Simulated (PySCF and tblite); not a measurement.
Results of a calculation; reference values are marked as such.
Stationary points of C₅HBrN₂O₂ at GFN2-xTB, in Å:

Structure A

```
 1 N    -3.292   -1.366   -0.968
 2 C    -2.437   -0.679   -0.646
 3 C    -1.383    0.250   -0.268
 4 O    -1.560    1.442   -0.233
 5 C    -0.095   -0.397    0.081
 6 Br   -0.133   -2.233    0.528
 7 C     1.071    0.300    0.111
 8 O     1.164    1.569   -0.345
 9 C     2.282   -0.330    0.524
10 N     3.270   -0.794    0.870
11 H     1.112    2.240    0.346
```

Structure B

```
 1 N    -3.357   -1.180   -0.686
 2 C    -2.409   -0.563   -0.522
 3 C    -1.242    0.275   -0.328
 4 O    -1.303    1.492   -0.467
 5 C    -0.015   -0.408    0.035
 6 Br   -0.022   -2.296    0.227
 7 C     1.138    0.315    0.238
 8 O     1.221    1.624    0.125
 9 C     2.347   -0.357    0.596
10 N     3.313   -0.897    0.883
11 H     0.335    1.997   -0.126
```

Structure C

```
 1 N    -3.389   -1.459   -0.752
 2 C    -2.502   -0.756   -0.590
 3 C    -1.429    0.212   -0.406
 4 O    -1.609    1.393   -0.577
 5 C    -0.142   -0.377   -0.005
 6 Br   -0.044   -2.257    0.217
 7 C     0.973    0.380    0.212
 8 O     0.960    1.707    0.070
 9 C     2.194   -0.243    0.599
10 N     3.204   -0.683    0.912
11 H     1.821    2.107    0.257
```

The path came from a restrained scan, a climbing-image band and a saddle search at GFN2-xTB; energies are PBE0/pcSseg-1 + D3(BJ), IEF-PCM dimethylsulfoxide//GFN2-xTB, thermal terms GFN2-xTB.

Q: Which structure is a saddle point, and along which motion?

A: A: one imaginary mode (548i cm⁻¹ at GFN2-xTB, mostly on H11), along the rotation about the C7–O8 bond (torsion C5–C7–O8–H from 0° to 180°, rising).

Q: Give their symmetry and energies above the lowest.

A: A C1, 11.2 kcal/mol; B Cs, 0.0 kcal/mol; C Cs, 6.0 kcal/mol.

Spin–orbit effects of heavy atoms on shieldings are missing.

The calculation behind this (11 atoms in its input) took 1.8 min of wall time on one thread of Arm Neoverse V1, with a peak memory of 0.99 GiB. The host was shared, so the time is rough.
